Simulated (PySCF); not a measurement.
Cl2Sr (SMILES [Cl][Sr][Cl]), singlet, geometry from GFN2-xTB (such geometries of metal compounds can be far from the true shape) (core potentials on Sr).

PySCF was given this input:
```python
from pyscf import gto, scf, dft

mol = gto.Mole()
mol.atom = '''
    Sr    0.29122395   -0.61094818    0.12088586
    Cl    1.08031446    1.07365832   -1.54654975
    Cl   -1.73128564    0.29199055    1.27633429
'''
mol.basis = 'def2-tzvp'
mol.ecp = {'Sr': 'def2-tzvp'}
mol.verbose = 4
mol.build()

mf = dft.RKS(mol)
mf.xc = 'b3lyp'
mf.kernel()
```

What does this run give for the HOMO-LUMO gap, dipole moment, nuclear repulsion energy, Mulliken (on the basis functions themselves) charges in atom order?


* **HOMO-LUMO gap**: 5.04 eV
* **dipole moment**: 8.42 D
* **nuclear repulsion energy**: 109.6872 Eh
* **Mulliken (on the basis functions themselves) charges in atom order**: Sr1 1.16, Cl2 -0.58, Cl3 -0.58
